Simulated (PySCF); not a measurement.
Level of theory: geometry from GFN2-xTB, PBE0/pcSseg-1 with gauge-including orbitals, in PySCF 2.14 (gas phase, no relativistic terms, one averaged value for each set of equivalent atoms, one computed conformer).

Shifts are taken against calculated references (same method and geometry level): ¹H and ¹³C against TMS. Shifts are as computed. Against solution values, carbons near 30 ppm lie about +3 ppm off and those near 130 ppm about +5 ppm; carbons on Cl a further +6 ppm. Of 1211 compounds with measured shifts, 218 miss one by over three times the rms of a fit or turn the order of signals round; such compounds aren't used in these exercises. Carbons bonded to Cl come out too deshielded.

**Question.** Order these molecules by the shift of their most shielded carbon-bound hydrogen, lowest δ first.
A. C=CO[SiH2]OC[SiH3]
B. Clc1nccnn1
C. [SiH3]c1cc(C2CC2)co1
D. CC/C(C#N)=C/F

**Answer.** C (0.46 ppm, hydrogen on a three-membered-ring carbon), D (1.25 ppm, hydrogen on a methyl carbon), A (3.87 ppm, hydrogen on an sp3 CH2 bonded to O and Si), B (8.50 ppm, hydrogen on an aromatic CH next to a ring nitrogen).

**Question.** Order these molecules by the shift of their most deshielded carbon-bound hydrogen, lowest δ first.
A. CC/C(C#N)=C/F
B. Clc1nccnn1
C. C=CO[SiH2]OC[SiH3]

**Answer.** C (6.57 ppm, hydrogen on an alkene carbon bearing oxygen), A (7.19 ppm, hydrogen on an alkene CH), B (9.51 ppm, hydrogen on an aromatic CH next to a ring nitrogen).

**Question.** How many ¹³C and ¹H signals does each give (equivalence by symmetry and fast rotation, but not about amide C–N or C=N bonds)? `C=CO[SiH2]OC[SiH3]`, `[SiH3]c1cc(C2CC2)co1`, `Clc1nccnn1`, `CC/C(C#N)=C/F`

**Answer.** C=CO[SiH2]OC[SiH3]: 3 C, 6 H; [SiH3]c1cc(C2CC2)co1: 6 C, 6 H; Clc1nccnn1: 3 C, 2 H; CC/C(C#N)=C/F: 5 C, 3 H.

Cost: 4 timed runs behind this (PBE0/pcSseg-1 NMR shielding; inputs of 9 to 19 atoms) took 20 to 80 s of wall time each, on one thread of Arm Neoverse N1 or Arm Neoverse V1. The hosts were shared with other jobs, which can slow a run.
